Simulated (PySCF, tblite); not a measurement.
Isomers of C3H11NOSi2. Calculated harmonic vibrations of the isolated species, GFN2-xTB (tblite), most abundant isotopes, no scaling. This tight-binding method is rough: wavenumbers can miss measured ones by several per cent, in bad cases by 10 to 20. Modes of hydrogen on silicon can be 10 to 20 % off. One conformer each.

Electronic energies: PBE0/pcSseg-1 single points on the GFN2-xTB geometries (PySCF, gas phase).

```
                SMILES  electronic energy, lowest = 0 (kJ/mol)
C=C(C)[Si@H](N)O[SiH3]                                    22.5
    C=CCN[SiH2]O[SiH3]                                    96.3
  O[Si@@H]1C[SiH2]CCN1                                     0.0
```

Problem. How do GFN2-xTB zero-point energies change the relative energies?

Solution. 
```tsv
SMILES	ZPE (kJ/mol)	of it from modes above 1550 cm⁻¹	electronic (kJ/mol)	with ZPE, lowest = 0 (kJ/mol)	lowest mode (cm⁻¹)	rings
O[Si@@H]1C[SiH2]CCN1	359.8	188.4	0.0	0.0	85	1
C=C(C)[Si@H](N)O[SiH3]	345.3	196.3	22.5	8.0	22	0
C=CCN[SiH2]O[SiH3]	342.0	188.6	96.3	78.5	19	0
```

The zero-point energies span 17.8 kJ/mol, from `C=CCN[SiH2]O[SiH3]` to `O[Si@@H]1C[SiH2]CCN1`. The order is unchanged.

Problem. And how do the electronic energies of GFN2-xTB itself compare?

Solution. `O[Si@@H]1C[SiH2]CCN1` 111.0; `C=C(C)[Si@H](N)O[SiH3]` 28.0; `C=CCN[SiH2]O[SiH3]` 0.0 kJ/mol, lowest = 0. Against the energies above, taken from the same isomer `O[Si@@H]1C[SiH2]CCN1`, the largest difference is 207.3 kJ/mol.

Wall times with 18 atoms in the input: PBE0/pcSseg-1 NMR shielding in PySCF (3 runs), 34 to 61 s each. They ran on one thread of Arm Neoverse N1 or Arm Neoverse V1. Each time covers all that its run computed. The hosts were shared with other jobs.
